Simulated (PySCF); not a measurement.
C4H6ClO2Si (doublet state).
Geometry (GFN2-xTB, Å), atoms numbered from 1 in this order:
```xyz
14
C4H6ClO2Si angstrom
C      2.7298    0.6069    0.0405
C      1.4630    0.6303   -0.1844
C      0.4049   -0.2372    0.5063
C     -0.2820   -1.1546   -0.5339
O     -1.4672   -0.5301   -0.9370
Si    -1.9644    0.5725    0.1663
Cl    -2.3930    2.3026   -0.7098
O     -0.5874    0.5828    1.0530
H      3.4320    0.0933    0.6537
H      1.0150    1.3054   -0.9045
H      0.8622   -0.8169    1.3124
H      0.3498   -1.3164   -1.4097
H     -0.5247   -2.1202   -0.0789
H     -3.0384    0.0812    1.0037
```

The hyperfine couplings belong to this conformer and change with its torsions.

The species is `[H]/[C]=C\[C@@H]1CO[Si@H](Cl)O1` [radical].

Theory: UKS B3LYP, pcH-1 on C Cl H O Si, non-relativistic, mean-field spin-orbit, GIAO (PySCF). The structure is a single GFN2-xTB conformer in the gas phase; no vibrational or solvent corrections. The geometry wasn't refined by DFT: couplings that depend on bond lengths, twists or pyramidal angles can differ widely from those at the functional's own minimum. No stability test was run, so a lower SCF solution isn't excluded.

Task: Match the computed a_iso(13C) values +311.1, +94.6, -23.1, -3.1 MHz with the sites C1; C2; C3; C4.

Result: 
```
site  a_iso (MHz)  ρ(0) (bohr⁻³)                 position  distance from C1 (Å)  spin population  largest |T| (MHz)
  C1       +311.1        +0.2769  largest spin population                  0.00            +1.03              141.4
  C2        -23.1        -0.0206           1 bond from C1                  1.29            -0.17               19.1
  C3        +94.6        +0.0842          2 bonds from C1                  2.52            +0.08               17.6
  C4         -3.1        -0.0027          3 bonds from C1                  3.54             0.00                1.3
```

ρ(0) is the spin density at the nucleus and T the dipolar tensor; a_iso includes a spin–orbit part. The Mulliken spin populations are largest on C1 (+1.03), C2 (-0.17) and C3 (+0.08). No atom but C1 exceeds +0.15.

β density exceeds α density at some nuclei, such as C2 (-0.0206), C4 (-0.0027) and H11 (-0.0015), spin density in bohr⁻³. In a single determinant that takes different orbitals for the two spins, that is spin polarisation.

Time: 1.7 min of wall time (with the writing of density and orbital grids); peak memory 0.98 GiB. Hardware: one thread of an Arm Neoverse V2, shared host.
